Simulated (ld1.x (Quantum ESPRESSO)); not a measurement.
## Building the PAW potential for Ce (Z = 58) (LDA (PZ), scalar-relativistic).

```json
{
  "Element": "cerium (Ce)",
  "Generator": "ld1.x (Quantum ESPRESSO) 7.5",
  "Type": "PAW",
  "Functional": "LDA (PZ)",
  "Relativity": "scalar-relativistic",
  "Frozen core": "[Kr] 4d10 5s2",
  "Valence charge": "10",
  "Reference configuration": "4f2 5p6 5d0 6s2 6p0",
  "Partial waves": "6s (bound): rcut 3.10, rcutus 3.60 bohr; 6s channel at 0.7 Ry: rcut 3.10, rcutus 3.60 bohr; 5p (bound): rcut 2.40, rcutus 3.15 bohr; 6p (bound, empty): rcut 2.40, rcutus 3.15 bohr; 5d (bound, empty): rcut 2.35, rcutus 3.00 bohr; 5d channel at 1.4 Ry: rcut 2.35, rcutus 3.00 bohr; 4f (bound): rcut 0.90, rcutus 1.15 bohr; 4f channel at 4.45 Ry: rcut 0.90, rcutus 1.15 bohr",
  "Local potential": "all-electron potential smoothed inside 3.05 bohr (lloc = -2)",
  "Core correction": "Bessel-smoothed model core inside 0.70 bohr",
  "Augmentation charge": "PSQ, radius 0.85 bohr"
}
```

All-electron outer shells of the reference configuration (LDA (PZ), scalar-relativistic, ld1.x):

| shell | level (eV) | outermost node (bohr) | outermost maximum (bohr) |
| --- | --- | --- | --- |
| 4d | -104.08 | 0.31 | 0.66 |
| 5s | -37.63 | 0.76 | 1.39 |
| 5p | -20.86 | 0.81 | 1.57 |
| 6s | -3.55 | 1.85 | 3.87 |
| 5d | -2.24 | 0.93 | 2.34 |
| 6p | -1.30 | 2.23 | 5.15 |
| 4f | -0.80 | – | 0.72 |

(1) Does the generator finish with these settings?

Results:

(1) No. ld1.x (Quantum ESPRESSO) 7.5 stopped with "new_paw_hamiltonian: negative rho": the pseudo-density turned negative during the self-consistent test, most likely because a state had been found with a wrong node count and its wave set to zero before. Before that it printed "Warning: n=1, l=0 expected 0 nodes, found 1".

Timing: the calculation behind this lasted 0.74 s of wall time on one thread (processor not recorded).
